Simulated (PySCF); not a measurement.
## Structure from NMR data

The spectra below were simulated for a compound C4H5F3.

$^{1}$H NMR (600 MHz, computed): δ 1.13 (tqt, J = 9.7, 6.1, 5.8 Hz, 1H), 0.74 (m, 2H), 0.64 (m, 2H).

$^{13}$C{$^{1}$H} NMR (computed): δ 131.7 (C, q, J = 336.4 Hz), 15.0 (CH, q, J = 39.6 Hz), 3.4 (CH2, q, J = 2.3 Hz).

All values are calculated (PySCF): σ from GIAO-PBE0/pcSseg-1, B3LYP/pcJ-1 coupling constants (spin–dipole term only in couplings to heteroatoms), coordinates at the PBE0-D3(BJ)/def2-SVP level. Fast rotation and ring inversion assumed for equivalent nuclei, one computed conformer, no solvent model, relativity neglected.

Scale: TMS for $^{1}$H (31.27 ppm), $^{13}$C (184.41 ppm) (reference shieldings calculated alike).

Which candidate is it?
A. C[C@]1(F)CC1(F)F
B. C=CCC(F)(F)F
C. FC(F)(F)C1CC1

Results:

C. 

- The formula gives 1 degree of unsaturation (1 ring in the answer).
- 3 carbon signals for 4 carbons: some carbons are equivalent by symmetry or fast rotation.
- Carbon types of the structure: 1 × C, 1 × CH, 2 × CH2, which accounts for all hydrogens.
- δC 131.7: CF3 carbon; 3 electronegative neighbours deshield it.
- δC 15.0, 3.4: three-membered-ring carbon; carbons of three-membered rings are unusually shielded.
- δH 1.13, 0.74, 0.64: hydrogen on a three-membered-ring carbon; cyclopropane-type protons are shielded by the ring.

The others: C=CCC(F)(F)F would give 4 carbon signals, not 3; C[C@]1(F)CC1(F)F would give 4 carbon signals, not 3.

Common functionals overestimate the size of one-bond C–F couplings by tens of Hz; these are unscaled. Multiplet labels drop couplings under 1 Hz and merge nearly equal ones. Couplings among chemically equivalent protons are left out too, so labels in AA′BB′ or AA′XX′ sets are apparent multiplicities. Unscaled 3J(H,H) at this level run about 10 % above measured values. Shifts are as computed. Against solution values, carbons near 30 ppm lie about +2 ppm off and those near 130 ppm about +5 ppm. Of 1211 compounds with measured shifts, 218 miss one by over three times the rms of a fit or turn the order of signals round; such compounds aren't used in these exercises.

Wall times with 12 atoms in the input: PBE0/pcSseg-1 NMR shielding (3 runs), 9.5 to 14 s each; B3LYP/pcJ-1 indirect spin-spin coupling, 41 s. They ran on one thread (processor not recorded). The times give a sense of scale, and aren't a controlled comparison.
